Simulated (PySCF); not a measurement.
Al(H)(Cl)2(MeCN) (C2H4AlCl2N), SMILES C(#N)C.[Cl][AlH][Cl] (of its parts, which are bonded in the computed structure), neutral, multiplicity 1. Atoms are numbered in the order given.

```xyz
10

Al     0.6175    -0.8511    -0.1117
H      1.8851    -1.1436    -0.9979
Cl     0.9099    -0.5933     1.9899
Cl    -1.2213    -1.7913    -0.6631
C     -0.5159     3.5015    -1.1668
C     -0.1352     2.1366    -0.8562
N      0.1610     1.0523    -0.6045
H     -1.5603     3.5233    -1.5128
H      0.1374     3.9000    -1.9575
H     -0.4188     4.1258    -0.2658
```

Geometry: B3LYP-D3(BJ)/def2-SVP. The structure was generated by enumeration; whether it is a known compound was not checked.

Computed with PySCF 2.14.0 with B3LYP-D3(BJ)/def2-SVP.

Frequencies are harmonic and unscaled.

Computed harmonic wavenumbers and intensities:
```
mode  ν (cm⁻¹)  IR (km/mol)  Raman (Å⁴/amu)  depolarisation   moving atoms (share of kinetic energy)
----  --------  -----------  --------------  --------------  ---------------------------------------
1           15          0.0             0.0               –                                   H 99 %
2           41          2.5             2.1            0.75                  Cl 52 %, C 28 %, H 12 %
3           62          2.5             1.8            0.74  C 28 %, N 25 %, Cl 24 %, H 14 %, Al 9 %
4          142          4.1             1.5            0.69          Cl 64 %, N 14 %, Al 10 %, C 9 %
5          190          1.2             0.0               –           N 44 %, C 25 %, Cl 18 %, H 9 %
6          214         11.1             1.2            0.74         Cl 34 %, N 22 %, C 20 %, Al 18 %
7          336         40.8             3.1            0.64            Al 58 %, C 25 %, H 8 %, N 8 %
8          419         21.6             2.0            0.70                   C 44 %, N 30 %, H 18 %
9          422          0.1             3.1            0.75                   C 46 %, N 36 %, H 17 %
10         459         36.3             8.7            0.09                         Cl 50 %, Al 44 %
11         544         58.4             5.2            0.75                 Al 53 %, Cl 35 %, H 11 %
12         625        264.6             8.9            0.57                           H 87 %, Al 8 %
13         688        276.4            10.9            0.75                          H 85 %, Al 13 %
14         976          7.0            12.3            0.20                   C 53 %, N 30 %, H 17 %
15        1037          7.1             1.4            0.75                           H 65 %, C 34 %
16        1038          7.1             0.9            0.64                           H 65 %, C 35 %
17        1382          2.8            26.4            0.47                           H 77 %, C 22 %
18        1429         15.3            13.8            0.75                                   H 97 %
19        1430         15.3            13.7            0.75                                   H 97 %
20        1968        197.5           142.8            0.12                                   H 97 %
21        2442         88.0           329.3            0.28                           C 60 %, N 40 %
22        3049          2.8           212.2            0.03                                   H 97 %
23        3147          4.9            75.3            0.75                           H 90 %, C 10 %
24        3148          4.4            82.3            0.75                           H 90 %, C 10 %
```
